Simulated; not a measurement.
Results of a calculation; reference values are marked as such.
Q: Neutral moscovium, [Rn] 5f14 6d10 7s2 7p3. Level of theory: non-relativistic Kohn-Sham, exchange-only PBE, spin-polarised, spherical densities, point nucleus (a radial shooting solver on a logarithmic mesh with Libxc functionals). Every spin shell is full or empty, so the densities are truly spherical. Functionals are evaluated on that one density, not self-consistently. Rank these orbital-free kinetic functionals by their error against the exact value of the orbitals, and give that value: Thomas-Fermi, TF + vW/9, TF + vW/5, APBEK, revAPBEK, Pearson, DePristo-Kress, Ernzerhof.

A: Exact: 43581.9 hartree. From best to worst, with 100 (|E| - |E exact|)/|E exact| (equal figures are ties): APBEK +0.05, revAPBEK +0.16, DePristo-Kress -0.21, Ernzerhof -0.45, TF + vW/9 -0.62, Pearson -0.74, TF + vW/5 +2.16, Thomas-Fermi -4.10.

Timing: the calculation behind this needed 0.76 s of wall time on one thread (processor not recorded).
